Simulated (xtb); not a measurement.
C6H4N2O2, SMILES c1coc(-c2nnco2)c1. All values are semi-empirical tight-binding results from xtb (GFN2-xTB unless named), good for trends rather than for accurate numbers. Geometry: GFN2-xTB. The values are those of a single conformer.

Optimised geometry:

Bond lengths (Å): C1–C2 1.365, C1–C10 1.409, C1–H11 1.070, C2–O3 1.335, C2–H12 1.072, O3–C4 1.347, C4–C5 1.432, C4–C10 1.376, C5–N6 1.301, C5–O9 1.358, N6–N7 1.343, N7–C8 1.287, C8–O9 1.345, C8–H13 1.070, C10–H14 1.071. Bond angles (°): C2–C1–C10 105.8, C2–C1–H11 127.1, C10–C1–H11 127.0, C1–C2–O3 111.1, C1–C2–H12 131.7, O3–C2–H12 117.2, C2–O3–C4 107.0, O3–C4–C5 119.9, O3–C4–C10 110.2, C5–C4–C10 129.9, C4–C5–N6 128.4, C4–C5–O9 120.2, N6–C5–O9 111.4, C5–N6–N7 107.0, N6–N7–C8 107.0, N7–C8–O9 112.6, N7–C8–H13 127.4, O9–C8–H13 120.1, C5–O9–C8 102.0, C1–C10–C4 105.8, C1–C10–H14 127.7, C4–C10–H14 126.5.
Charge 0, spin multiplicity 1.

| Property | Value |
|---|---|
| point group as xtb finds it | Cs |
| orbital gap | 3.18 eV |
| dipole moment | 4.25 D |
| zero-point energy | 59.3 kcal/mol |
| G − E(el) at 298.15 K (modified RRHO) | 38.7 kcal/mol |
| static polarisability (D4 model) | 85.6 bohr³ |
| solvation energy, GFN2-xTB/ALPB(water) | -5.9 kcal/mol |
| solvation energy, GFN2-xTB/ALPB(dmso) | -10.2 kcal/mol |

Computed IR lines (harmonic; lines under 4 % of the strongest left out, lines within 3 cm⁻¹ merged):
ν (cm⁻¹): 626 (m), 655 (w), 718 (w), 781 (m), 826 (w), 882 (w), 968 (m), 1038 (s), 1064 (m), 1073 (w), 1116 (m), 1124 (w), 1148 (w), 1198 (vs), 1227 (w), 1311 (w), 1385 (w), 1420 (vs), 1494 (m), 1510 (m), 1598 (vs), 3187 (w), 3197 (w) (against the strongest line: vs over 80 %, s over 45 %, m over 15 %, w over 4 %, vw less)

Computed atomic charges and the Wiberg bond orders between heavy atoms:
charges (e) C1 -0.06, C2 0.08, O3 -0.15, C4 0.10, C5 0.21, N6 -0.18, N7 -0.16, C8 0.18, O9 -0.21, C10 -0.05, H11 0.05, H12 0.07, H13 0.07, H14 0.06. Bond orders C1–C2 1.57, C2–O3 1.16, O3–C4 1.11, C4–C5 1.10, C5–N6 1.56, N6–N7 1.23, N7–C8 1.66, C5–O9 1.09, C8–O9 1.13, C1–C10 1.33, C4–C10 1.49.
